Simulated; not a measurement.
The numbers below are computed, except where a source is named.
Species: Cn I. Configuration: [Rn] 5f14 6d10 7s2 (a chosen configuration; the ground configuration is not known).

Level of theory: Dirac Kohn-Sham, revPBE, spin-unpolarised, spherical densities, finite nucleus; Fermi nuclear charge, rms radius 6.07 fm (estimated from 0.836 A^(1/3) + 0.57 fm) (a radial shooting solver on a logarithmic mesh with Libxc functionals).

Energy parts (hartree):
part                        energy
total                  -47356.9326
kinetic                 67580.4600
electron-nucleus      -131139.8148
Hartree                 16906.6386
exchange-correlation     -704.2164

Orbitals (lengths in bohr, moments of r in powers of bohr; r(90%) holds 90 % of the orbital's charge):
| orbital | occ. | eigenvalue (hartree) | <r^2> | r(90%) |
|---|---|---|---|---|
| 1s1/2 | 2 | -7031.561 | 0.0001410 | 0.0187 |
| 2s1/2 | 2 | -1428.213 | 0.002001 | 0.0652 |
| 2p1/2 | 2 | -1392.848 | 0.001285 | 0.0548 |
| 2p3/2 | 4 | -994.4793 | 0.002433 | 0.0728 |
| 3s1/2 | 2 | -382.2630 | 0.01324 | 0.159 |
| 3p1/2 | 2 | -364.5902 | 0.01153 | 0.151 |
| 3p3/2 | 4 | -268.3369 | 0.01750 | 0.184 |
| 3d3/2 | 4 | -240.2618 | 0.01281 | 0.163 |
| 3d5/2 | 6 | -223.8109 | 0.01432 | 0.171 |
| 4s1/2 | 2 | -108.8823 | 0.05958 | 0.329 |
| 4p1/2 | 2 | -100.1647 | 0.05769 | 0.326 |
| 4p3/2 | 4 | -72.76777 | 0.08174 | 0.387 |
| 4d3/2 | 4 | -59.12459 | 0.07758 | 0.383 |
| 4d5/2 | 6 | -54.69819 | 0.08442 | 0.399 |
| 4f5/2 | 6 | -36.79415 | 0.07232 | 0.381 |
| 4f7/2 | 8 | -35.49293 | 0.07531 | 0.388 |
| 5s1/2 | 2 | -28.01955 | 0.2308 | 0.639 |
| 5p1/2 | 2 | -24.11431 | 0.2391 | 0.654 |
| 5p3/2 | 4 | -16.29184 | 0.3355 | 0.774 |
| 5d3/2 | 4 | -10.58245 | 0.3790 | 0.833 |
| 5d5/2 | 6 | -9.47477 | 0.4131 | 0.870 |
| 5f5/2 | 6 | -2.75730 | 0.5751 | 1.06 |
| 5f7/2 | 8 | -2.52528 | 0.6036 | 1.09 |
| 6s1/2 | 2 | -4.93566 | 0.9657 | 1.31 |
| 6p1/2 | 2 | -3.53387 | 1.106 | 1.41 |
| 6p3/2 | 4 | -1.92538 | 1.704 | 1.76 |
| 6d3/2 | 4 | -0.37067 | 3.237 | 2.53 |
| 6d5/2 | 6 | -0.25412 | 3.934 | 2.81 |
| 7s1/2 | 2 | -0.33982 | 6.892 | 3.63 |

The highest occupied level is 6d5/2 at -6.915 eV. The density falls to 0.001 e/bohr^3 at r = 4.31 bohr. Summed over all electrons, <r^2> = 78.54 bohr^2, which gives a Langevin (diamagnetic) susceptibility term of -62.2 x 10^-6 cm^3/mol.

Cost: the run behind this needed 0.2 s of wall time on one thread (processor not recorded).
